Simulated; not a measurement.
Reactions of CH6B2BrN (`CBB(N)Br`).

Program: an electronic-structure code. Geometries: PBE0-D4/def2-TZVP. ΔE: electronic, gas phase. CCSD(T)/CBS adds triple-zeta CCSD(T) − MP2 to the extrapolated MP2 energy (def2 sets, frozen cores). This one scheme is used for every species. DFT in def2-TZVPP. For Br, Se outer-core shells are correlated without core-valence functions, which leaves a few kJ/mol of doubt a bond. Scalar relativity is left out up to krypton. Each species was taken in one conformer, which may not be the lowest.

```tsv
reaction	HF/CBS(def2) (kJ/mol)	CCSD/CBS(def2) (kJ/mol)	ωB97X-V (kJ/mol)	CCSD(T)/CBS(def2) (kJ/mol)
`CBB(N)Br` + `C[SeH]` → `CB[Se]C` + `NBBr`	-105	-113	-109	-116
`CBB(N)Br` + `FCCO[SiH3]` → `CBCCF` + `NB(Br)O[SiH3]`	-230	-229	-223	-228
`CBB(N)Br` + `COCF` → `CBCOC` + `NB(F)Br`	-196	-194	-188	-192
`CBB(N)Br` + `[NH2][AlH][Br]` → `CBBN` + `[NH2][Al]([Br])[Br]`	-77	-69	-67	-67
`CBB(N)Br` + `CC(F)Cl` → `NB(Cl)Br` + `CBC(C)F`	-141	-139	-137	-137
`CBB(N)Br` + H₂ → `CBBN` + HBr	52	70	68	75
`CBB(N)Br` + `NC[SiH3]` → `CBNC[SiH3]` + `NBBr`	-167	-166	-166	-167
`CBB(N)Br` + H₂S → `CBS` + `NBBr`	-115	-113	-114	-114
`CBB(N)Br` + NH₃ → `NB(N)Br` + `BC`	-119	-100	-102	-97
`CBB(N)Br` + HBr → `NB(Br)Br` + `BC`	-86	-81	-79	-81
```

Largest T1 diagnostic: 0.013, for `CBS`.

Wall times of runs on species here (2 to 15 atoms): PBE0-D4/def2-TZVPP single point (26 runs), 0.05 to 13 s each; PBE0-D4/def2-TZVP vibrational analysis (22 runs), 0.15 s to 3.4 min each. They ran on 2 to 4 threads of various AMD EPYC, Arm Neoverse and Intel Xeon processors (where recorded). Some hosts were shared, and the program was a development build.
